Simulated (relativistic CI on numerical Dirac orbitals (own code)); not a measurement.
**Line list: Electric-dipole lines, Ts³⁺**

These numbers are calculated, not measured: Dirac-Coulomb-Breit CI, separate exchange-only KLI orbitals for each configuration, QED by a radiative potential, valence Slater integrals scaled by 0.85, P86 correlation energy added to each configuration (own radial code, finite nucleus).

Configuration list (outside the closed core [Rn] 5f14 6d10): 7s²7p², 7s²7p7d, 7s7p³, 7s²7p8s, 7s²7d², 7s²7p7f, 7s²6f², 7s²7p8p, 7s²7p6f, 7p⁴, 7s7p²7d, 7s²7p9s, 7s²7p8d, 7s²7f², 7s²7p9p, 7s²5g². Levels of other configurations are missing.

```
λ vac (Å)              Lower              Upper   A (s⁻¹)  log gf  S velocity/length
   396.34     7s²7p² ³P0 [1]  7s²7p8d ³D°1 [25]  9.79e+09   -0.16               0.75
   488.35     7s²7p² ³P0 [1]    7s7p³ ³D°1 [16]  2.86e+10    0.49               0.89
   496.31     7s²7p² ³P1 [2]  7s²7p7d ³P°2 [45]  5.48e+09    0.01               0.89
   506.60     7s²7p² ¹D2 [3]  7s²7p7d ³P°2 [45]  5.06e+09   -0.01               0.90
   507.25     7s²7p² ¹D2 [3]  7s²7p7d ¹F°3 [44]  2.21e+10    0.78               0.84
   521.21     7s²7p² ³P1 [2]  7s²7p7d ¹D°2 [40]  5.82e+09    0.07               0.77
   542.72     7s²7p² ³P0 [1]  7s²7p7d ³D°1 [10]  7.30e+09   -0.01               0.83
   548.88     7s²7p² ³P1 [2]    7s7p³ ³D°2 [36]  3.33e+09   -0.12               0.78
   560.14     7s²7p² ³P1 [2]  7s²7p8s ³P°2 [32]  3.21e+09   -0.12               0.77
   865.07     7s²7p² ³P1 [2]    7s7p³ ⁵S°2 [13]  6.31e+09    0.55               0.79
   896.80     7s²7p² ¹D2 [3]    7s7p³ ⁵S°2 [13]  1.68e+09    0.01               0.70
   906.85     7s²7p² ³P2 [6]  7s²7p7d ³P°2 [45]  3.84e+09    0.37               0.82
   965.75     7s²7p² ¹D2 [3]  7s²7p7d ³F°3 [11]  4.59e+09    0.65               0.91
   1110.9     7s²7p² ³P2 [6]  7s²7p8s ¹P°1 [35]  2.29e+09    0.10               0.57
   1145.3     7s²7p² ³P2 [6]  7s²7p8s ³P°2 [32]  1.38e+09    0.13               0.57
   1225.4     7s²7p² ¹D2 [3]   7s²7p8s ³P°1 [5]  2.19e+09    0.17               0.60
   1291.9   7s²7p7d ³F°2 [8]   7s²7p7f ³G3 [30]  6.78e+08    0.07               0.95
   1408.6  7s²7p7d ³F°3 [11]   7s²7p7f ³G4 [33]  1.10e+09    0.47               0.89
   1596.6    7s7p³ ⁵S°2 [13]   7s²7p7f ³D3 [31]  6.25e+08    0.22               0.77
   1780.8   7s²7p8p ³D1 [12]  7s²7p8d ³F°2 [24]  9.36e+08    0.35               0.89
   1983.7   7s²7p8s ³P°1 [5]   7s²7p8p ³D2 [21]  1.00e+09    0.47               0.86
   2006.4   7s²7p8s ³P°0 [4]   7s²7p8p ³P1 [20]  6.98e+08    0.10               0.86
   2737.3   7s²7p8p ³P1 [20]  7s²7p8d ³P°2 [26]  6.05e+08    0.53               0.94
   2784.0   7s²7p8p ³D2 [21]  7s²7p8d ³F°3 [27]  6.61e+08    0.73               0.97
   3512.0  7s²7p7d ³F°3 [11]   7s²7p8p ³D2 [21]  2.19e+08    0.31               0.69
   3658.5   7s²7p8s ³P°1 [5]   7s²7p8p ³D1 [12]  1.63e+08   -0.01               0.88
   3809.3   7s²7p8p ³D2 [21]  7s²7p9s ³P°1 [23]  3.28e+08    0.33               0.94
   4431.8  7s²7p9s ³P°1 [23]   7s²7p9p ³D2 [38]  2.31e+08    0.53               1.07
   5113.5  7s²7p7d ³F°3 [11]   7s²7p6f ³G4 [18]  6.14e+07    0.34               0.56
   7754.3  7s²7p8d ³F°3 [27]   7s²7p9p ³D2 [38]  7.11e+07    0.51               1.02
```

Terms are leading LS components. Brackets give the number of a level in order of energy, since labels repeat. The list gives strong lines, with weight on those to low levels, among the lowest 45 of 204 levels, so that lines to higher ones, which can be the strongest, are missing, and without lines across small gaps between configurations, and without 25 lines that miss the measured interval by over 3.5 %, start from a term whose rates miss tabulated ones by over 60 %, have gauges far apart or, lacking measured levels, span too small a gap for the errors found; lines with a level outside our table were not tested and can miss by more. Levels whose partners in the same complex of configurations lie outside the list can be far off, and so can their lines. Rates are taken at the computed energies, electric ones in the length gauge. A velocity-to-length ratio far from 1 marks an uncertain rate.

For a near-neutral ion this model can misplace configurations by up to about 10,000 cm⁻¹ (more where the count of f electrons changes) and terms by 10 to 25 % of their spread. Rates follow the energies as ν³ (E1, M1) or ν⁵ (E2), so they and the lifetimes can be off by large factors. The fine structure of a lone outer electron comes out too small, for d and f at times inverted, and misplaced configurations move strength between like terms.

LS names give the leading component of a level, which can be under half, so a name can repeat, a term be missing and a line seem to break the LS rules.

Cost: the calculation behind this needed 3 s on one thread (processor not recorded).
